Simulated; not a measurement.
Several settings on one geometry of Cu(CO)(OMe) (C₂H₃CuO₂) (that of the charge 0 singlet, PBE-D4/def2-SVP). The program on 4 threads of Arm Neoverse V2 on a shared host; times are rough.

Cartesian coordinates in Å:
```
Cu 0.2488 -0.2146 1.2413
C -0.1309 -0.9244 2.8111
O -0.4423 -1.4184 3.8067
O 0.6181 0.4882 -0.3232
C 0.0505 0.5068 -1.5878
H -0.9798 0.9478 -1.6064
H -0.0319 -0.5091 -2.0537
H 0.6675 1.1236 -2.2880
```

Totals from different functionals, basis sets or treatments of relativity can't be compared as stabilities.

The 6-31G sets use Cartesian d functions.

The spins typed aren't always the lowest for that charge.

(1) Give the basis size and estimate the energy, ⟨S²⟩ and time of these runs.

```csv
run,method,charge,state,further keys
1,UKS PBE0/aug-cc-pVDZ,0,triplet,"final_grid: {core_spheres: 5, valence_spheres: 4, degree: 11}; scf: {omitted_lower_state_checks: [starts]}"
2,RKS BLYP/def2-mTZVP,0,singlet,"point_charges: [{charge: 0.50, position_ang: [3.322, 0.839, -0.123]}]; scf: {lower_state_search: off}; forces asked"
3,UKS ωPBEh/6-31G*,0,singlet,fitting: {mean_field: def2-universal-jkfit}; scf: {omitted_lower_state_checks: [starts]}
```

## Answers

(1) 
```json
{"run": "1", "functions": "178", "energy (Eh)": "-1868.4560", "⟨S²⟩": "2.01", "wall time": "12 s"}
{"run": "2", "functions": "128", "energy (Eh)": "-1869.1608", "⟨S²⟩": "–", "wall time": "1 s"}
{"run": "3", "functions": "102", "energy (Eh)": "-1868.2304", "⟨S²⟩": "0.00", "wall time": "2.2 s"}
```
